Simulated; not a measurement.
All-electron atom: Ho III in [Kr] 4d10 4f11 5s1 5p6 6s1 (not the ground configuration).

All-electron calculation, scalar-relativistic Kohn-Sham, BLYP, spin-polarised, spherical densities, finite nucleus; open shells are filled with parallel spins first (spin-orbit coupling, left out, can overturn this in heavy ions); Fermi nuclear charge, rms radius 5.2022 fm. Program: a radial shooting solver on a logarithmic mesh with Libxc functionals.

Energy parts (hartree):
total: -12613.5575
kinetic: 13639.1299
electron-nucleus: -30860.7568
Hartree: 4878.6188
exchange-correlation: -270.5493

Orbitals (lengths in bohr, moments of r in powers of bohr; <r^-3> diverges for s and p1/2):
| orbital | occ. | eigenvalue (hartree) | <r^4> | <r^-3> |
|---|---|---|---|---|
| 1s up | 1 | -2040.141 | 9.254e-07 | - |
| 1s down | 1 | -2040.136 | 9.254e-07 | - |
| 2s up | 1 | -341.8905 | 0.0001446 | - |
| 2s down | 1 | -341.8864 | 0.0001446 | - |
| 2p up | 3 | -303.0241 | 0.0001094 | 13550 |
| 2p down | 3 | -303.0202 | 0.0001094 | 13550 |
| 3s up | 1 | -76.94123 | 0.005500 | - |
| 3s down | 1 | -76.89324 | 0.005492 | - |
| 3p up | 3 | -65.06138 | 0.005797 | 2900 |
| 3p down | 3 | -65.01345 | 0.005786 | 2903 |
| 3d up | 5 | -49.97051 | 0.004567 | 386.6 |
| 3d down | 5 | -49.93311 | 0.004554 | 387.0 |
| 4s up | 1 | -15.83471 | 0.1347 | - |
| 4s down | 1 | -15.73019 | 0.1347 | - |
| 4p up | 3 | -11.92647 | 0.1781 | 651.9 |
| 4p down | 3 | -11.82280 | 0.1781 | 651.3 |
| 4d up | 5 | -6.64564 | 0.2799 | 72.76 |
| 4d down | 5 | -6.54157 | 0.2801 | 72.70 |
| 5s up | 1 | -2.62549 | 4.661 | - |
| 5s down | 0 | -2.54103 | 4.826 | - |
| 5p up | 3 | -1.69173 | 9.238 | 87.81 |
| 5p down | 3 | -1.62259 | 9.714 | 84.76 |
| 4f up | 7 | -0.90580 | 2.154 | 10.02 |
| 4f down | 4 | -0.80481 | 2.479 | 9.898 |
| 6s up | 1 | -0.63451 | 181.3 | - |
| 6s down | 0 | -0.60266 | 191.6 | - |

The highest occupied level is 6s up at -17.266 eV. The configuration is held as typed, so some empty levels lie below it. The spin density at the nucleus is 455.6 e/bohr^3 (1s 1.4, 2s -0.1, 3s -8.3, 4s 1.9, 5s 402.8, 6s 57.8). The electron density at the nucleus is 8.473e+05 e/bohr^3 (large components only). The density falls to 0.001 e/bohr^3 at r = 4.15 bohr. Spin moment in Bohr magnetons: 5.

The calculation behind this needed 0.24 s of wall time on one thread (processor not recorded).
